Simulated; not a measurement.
The molybdenum ion Mo2+, 40 electrons, occupied as [Kr] 4d4 (the NIST ground configuration).

Method: Dirac Kohn-Sham, PBEsol, spin-unpolarised, spherical densities, finite nucleus; open shells fill j = l - 1/2 first; Fermi nuclear charge, rms radius 4.4091 fm; computed with a radial shooting solver on a logarithmic mesh with Libxc functionals.

Energy parts (hartree):
| part | energy |
|---|---|
| total | -4046.16294 |
| kinetic | 4195.18193 |
| electron-nucleus | -9751.81067 |
| Hartree | 1631.45759 |
| exchange-correlation | -120.99179 |

Orbitals (lengths in bohr, moments of r in powers of bohr; <r^-3> diverges for s and p1/2; r(max) is where P^2 peaks; r(90%) holds 90 % of the orbital's charge):
| orbital | occ. | eigenvalue (hartree) | r(90%) | <1/r> | <r^-3> | r(max) |
|---|---|---|---|---|---|---|
| 1s1/2 | 2 | -728.3150 | 0.0630 | 43.53 | - | 0.02288 |
| 2s1/2 | 2 | -103.4302 | 0.238 | 9.907 | - | 0.1298 |
| 2p1/2 | 2 | -95.22316 | 0.214 | 9.886 | - | 0.1010 |
| 2p3/2 | 4 | -91.31097 | 0.220 | 9.413 | 2395 | 0.1048 |
| 3s1/2 | 2 | -18.15694 | 0.634 | 3.389 | - | 0.3840 |
| 3p1/2 | 2 | -15.03424 | 0.641 | 3.288 | - | 0.3711 |
| 3p3/2 | 4 | -14.38983 | 0.656 | 3.174 | 399.7 | 0.3805 |
| 3d3/2 | 4 | -8.86413 | 0.661 | 2.986 | 58.33 | 0.3208 |
| 3d5/2 | 6 | -8.74207 | 0.666 | 2.957 | 55.61 | 0.3235 |
| 4s1/2 | 2 | -3.03219 | 1.61 | 1.239 | - | 0.9882 |
| 4p1/2 | 2 | -2.14196 | 1.79 | 1.118 | - | 1.053 |
| 4p3/2 | 4 | -2.04912 | 1.84 | 1.086 | 57.68 | 1.078 |
| 4d3/2 | 4 | -0.76712 | 2.70 | 0.7733 | 4.536 | 1.343 |
| 4d5/2 | 0 | -0.75791 | 2.73 | 0.7658 | 4.297 | 1.355 |
| 5s1/2 | 0 | -0.64580 | 4.24 | 0.4413 | - | 2.604 |
| 5p1/2 | 0 | -0.46708 | 5.06 | 0.3687 | - | 3.073 |
| 5p3/2 | 0 | -0.45640 | 5.15 | 0.3608 | 6.686 | 3.143 |

The highest occupied level is 4d3/2 at -20.874 eV. The electron density at the nucleus is 9.071e+04 e/bohr^3.

The run behind this needed 0.16 s of wall time on one thread of Arm Neoverse N1. The host was shared, so the time is rough.
